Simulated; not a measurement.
A geometry relaxed with B3LYP-D3(BJ)/def2-TZVP, charge 0, multiplicity 1:

```xyz
8

C      2.5470    -0.4012    -0.1124
C      1.4429     0.0897    -0.1233
Si    -0.1940     0.8406    -0.0319
Si    -1.9571    -0.4171     0.0544
H      3.5178    -0.8360    -0.1118
H     -0.2398     2.1429    -0.7264
H     -3.2520     0.2709     0.2502
H     -1.8648    -1.6898     0.8012
```

**Question.** Write the SMILES and the bond lengths and angles.

**Answer.** `C#C[SiH]=[SiH2]`
Bond lengths (Å): C1–C2 1.208, C1–H5 1.064, C2–Si3 1.803, Si3–Si4 2.168, Si3–H6 1.477, Si4–H7 1.479, Si4–H8 1.478. Angles (°): C2–C1–H5 179.5, C1–C2–Si3 176.5, C2–Si3–Si4 119.9, C2–Si3–H6 111.8, Si4–Si3–H6 120.3, Si3–Si4–H7 116.6, Si3–Si4–H8 118.0, H7–Si4–H8 112.8.
